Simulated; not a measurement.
Results of a calculation; reference values are marked as such.
Zn2+, configuration [Ne] 3s1.5 3p6 3d10 4p0.5 (fractional occupations, a model configuration). Code: a radial shooting solver on a logarithmic mesh with Libxc functionals. Model: scalar-relativistic Kohn-Sham, SCAN, spin-polarised, spherical densities, finite nucleus; open shells are filled with parallel spins first; meta-GGA in the generalised Kohn-Sham scheme; Fermi nuclear charge, rms radius 3.9283 fm.

Unscreened Slater integrals over Kohn-Sham orbitals (cm^-1). They are taken over the spin-up orbitals.

\begin{tabular}{lr}
integral & value \\ \hline
F0(4p,4p) & 74889 \\
F2(4p,4p) & 39754 \\
F0(4p,3d) & 96297 \\
F2(4p,3d) & 20105 \\
G1(4p,3d) & 8278.4 \\
G3(4p,3d) & 6908.8 \\
F0(4p,3p) & 97553 \\
F2(4p,3p) & 16512 \\
G0(4p,3p) & 3969.0 \\
G2(4p,3p) & 4521.9 \\
F0(4p,3s) & 97803 \\
G1(4p,3s) & 4491.7 \\
F0(3d,3d) & 242020 \\
F2(3d,3d) & 111370 \\
F4(3d,3d) & 69176 \\
F0(3d,3p) & 258910 \\
F2(3d,3p) & 121930 \\
G1(3d,3p) & 150370 \\
G3(3d,3p) & 91310 \\
F0(3d,3s) & 263800 \\
G2(3d,3s) & 114090 \\
F0(3p,3p) & 280170 \\
F2(3p,3p) & 140090 \\
F0(3p,3s) & 285680 \\
G1(3p,3s) & 189160 \\
F0(3s,3s) & 291700 \\
\end{tabular}

Derived for the open shells (J is the average intra-shell exchange parameter used in DFT+U). 4p: J = F2/5 = 7951 cm^-1.

Run time: the run behind this took 0.2 s on one thread (processor not recorded).
